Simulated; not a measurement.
Og I, 118 electrons, occupied as [Rn] 5f14 6d10 7s2 7p6 (a chosen configuration; the ground configuration is not known).

Calculated with a radial shooting solver on a logarithmic mesh with Libxc functionals: Dirac Kohn-Sham, PBEsol, spin-unpolarised, spherical densities, point nucleus.

Energy parts (hartree):
total: -55185.4791
kinetic: 88764.7106
electron-nucleus: -162295.5434
Hartree: 19125.4788
exchange-correlation: -780.1251

Orbitals (lengths in bohr, moments of r in powers of bohr; <r^-3> diverges for s and p1/2):
| orbital | occ. | eigenvalue (hartree) | <r^-3> |
|---|---|---|---|
| 1s1/2 | 2 | -8260.894 | - |
| 2s1/2 | 2 | -1728.382 | - |
| 2p1/2 | 2 | -1673.678 | - |
| 2p3/2 | 4 | -1124.191 | 91020 |
| 3s1/2 | 2 | -468.6498 | - |
| 3p1/2 | 2 | -445.2366 | - |
| 3p3/2 | 4 | -310.8488 | 25410 |
| 3d3/2 | 4 | -280.2778 | 4622 |
| 3d5/2 | 6 | -259.3745 | 2920 |
| 4s1/2 | 2 | -137.9158 | - |
| 4p1/2 | 2 | -126.9616 | - |
| 4p3/2 | 4 | -87.96497 | 7641 |
| 4d3/2 | 4 | -72.90670 | 1374 |
| 4d5/2 | 6 | -67.11753 | 833.1 |
| 4f5/2 | 6 | -47.44240 | 230.5 |
| 4f7/2 | 8 | -45.70981 | 206.3 |
| 5s1/2 | 2 | -38.16424 | - |
| 5p1/2 | 2 | -33.27398 | - |
| 5p3/2 | 4 | -21.64783 | 2275 |
| 5d3/2 | 4 | -15.12629 | 376.8 |
| 5d5/2 | 6 | -13.58004 | 223.5 |
| 6s1/2 | 2 | -8.18653 | - |
| 6p1/2 | 2 | -6.31899 | - |
| 5f5/2 | 6 | -5.75118 | 49.28 |
| 5f7/2 | 8 | -5.39198 | 43.41 |
| 6p3/2 | 4 | -3.53871 | 515.0 |
| 6d3/2 | 4 | -1.43262 | 64.12 |
| 6d5/2 | 6 | -1.17750 | 36.19 |
| 7s1/2 | 2 | -1.02215 | - |
| 7p1/2 | 2 | -0.54306 | - |
| 7p3/2 | 4 | -0.20210 | 51.02 |

The highest occupied level is 7p3/2 at -5.499 eV. The density falls to 0.001 e/bohr^3 at r = 4.86 bohr. Summed over all electrons, <r^2> = 98.53 bohr^2, which gives a Langevin (diamagnetic) susceptibility term of -78 x 10^-6 cm^3/mol.

The calculation behind this took 0.32 s of wall time on one thread (processor not recorded).
